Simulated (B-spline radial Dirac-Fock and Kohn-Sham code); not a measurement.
# Np⁵⁺: eigenvalues, ΔSCF and the reference

System: neptunium as Np⁵⁺ in the configuration [Rn] 5f2.

The density-functional columns are spherical, spin-unpolarised Dirac-Kohn-Sham results without Breit or QED terms: −ε is minus the orbital energy of the initial state and ΔSCF the difference of two total energies. The reference in the last column comes from multi-electron Dirac-Fock with separately optimised hole states, Breit and Lamb-shift corrections added in first order. All numbers are from a radial B-spline solver, in eV; a selection of levels is shown. For the 1s level of heavy atoms much of the gap between ΔSCF and the reference is the Breit and QED part, -764.5 eV here; for other levels the error of the functional can be larger.

```csv
level,LDA −ε,LDA ΔSCF,PBE −ε,PBE ΔSCF,Dirac-Fock
K,118705.3,119491.6,118791.9,119581.4,118730.4
L1,22312.2,22465.7,22326.4,22479.5,22500.2
L2,21555.0,21756.1,21562.2,21763.1,21667.8
L3,17520.8,17676.1,17523.7,17678.9,17677.0
M1,5696.5,5745.0,5700.3,5748.6,5816.3
M2,5345.7,5398.2,5347.3,5399.7,5440.3
M3,4413.7,4458.8,4414.2,4459.2,4510.2
M4,3848.7,3902.8,3848.5,3902.6,3920.2
M5,3660.5,3712.2,3660.2,3711.8,3735.1
N1,1503.6,1526.6,1505.4,1528.4,1576.1
N2,1343.9,1367.0,1344.8,1367.9,1405.6
N3,1099.3,1120.4,1100.1,1121.2,1159.6
N4,842.5,863.7,842.6,863.8,887.7
N5,797.6,818.3,797.7,818.4,842.6
N6,459.6,481.2,459.2,480.7,483.2
N7,447.8,469.1,447.4,468.6,471.7
O1,381.2,393.9,380.9,393.6,410.1
O2,318.2,330.6,317.8,330.2,341.0
O3,258.8,270.3,258.8,270.2,282.3
O4,165.7,176.4,165.5,176.2,177.3
O5,156.8,167.2,156.6,167.0,168.4
"O6,7",57.18,65.51,56.90,65.22,62.84
P1,101.8,109.3,101.4,108.9,111.5
P2,82.12,89.17,81.77,88.79,87.58
P3,70.53,76.96,70.29,76.70,75.63
```

Problem. Order the estimates of the K (1s) level by their distance from the Dirac-Fock value, nearest first.
A. PBE −ε
B. LDA −ε
C. LDA ΔSCF
D. PBE ΔSCF

Solution. B (25.2 eV), A (61.4 eV), C (761.2 eV), D (851.0 eV).

An eigenvalue near the reference for a deep level is a cancellation of errors: it lacks relaxation, carries self-interaction and omits Breit and QED terms.

Values without a named source are computed, but for edge energies of neutral atoms, which are taken from tables.
